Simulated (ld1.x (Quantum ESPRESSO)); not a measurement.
**Tl: excitation energies, all-electron against ultrasoft**

ld1.x (Quantum ESPRESSO) 7.5 input, shortened:

```
&input
   title='Tl', zed=81., rel=1, dft='PBESOL', iswitch=3,
   config='[Xe] 4f14 5d10 6s1 6p0'
 /
 &inputp
   pseudotype=3, tm=.true., lloc=-2, rcloc=2.90,
   nlcc=.true., new_core_ps=.true.
 /
6
6S  1  0   1.00   0.00  1.45  1.90  0.0
6S  1  0   0.00  -1.10  1.45  1.90  0.0
6P  2  1   0.00   0.00  2.55  3.00  0.0
6P  2  1   0.00   1.65  2.55  3.00  0.0
5D  3  2  10.00   0.00  1.70  2.10  0.0
5D  3  2   0.00  -0.95  1.70  2.10  0.0
 &test
   configts(1)='5d10 6s1 6p0'
 /
```

Energies are relative to the spin-unpolarised reference configuration 5d10 6s1 6p0; without spin polarisation the order of configurations can differ from experiment. Not all tests gave a result: test run stopped at test 6 of 7 (negative rho).

Its overlap operator is not positive definite in a basis up to 400 Ry (lowest eigenvalue p -0.02), so the file is unfit for use: the generalised eigenproblem breaks down once the basis is large enough, and its test numbers describe a broken file.

```csv
valence configuration,charge,ΔE all-electron (eV),error AE − PS (meV)
5d10 6s2 6p1,0,-25.990,-85
5d10 6s2 6p0,+1,-20.843,-25
5d10 6s0 6p0,+3,30.163,-73
5d10 6s1 6p1,+1,-12.478,-20
5d10 6s2 6p1.3,-0.3,-26.481,-105
```

Levels in the configuration 5d10 6s1 6p1:

| level | all-electron (eV) | pseudo (eV) |
| --- | --- | --- |
| 5d | -24.587 | -24.550 |
| 6s | -17.637 | -17.591 |
| 6p | -9.126 | -9.068 |

A Bessel basis up to 400 Ry misses an occupied level by 0.21 Ry, so cutoffs and ghosts were not judged.

Time and hardware: the run behind this took 1.6 s of wall time on one thread (processor not recorded).
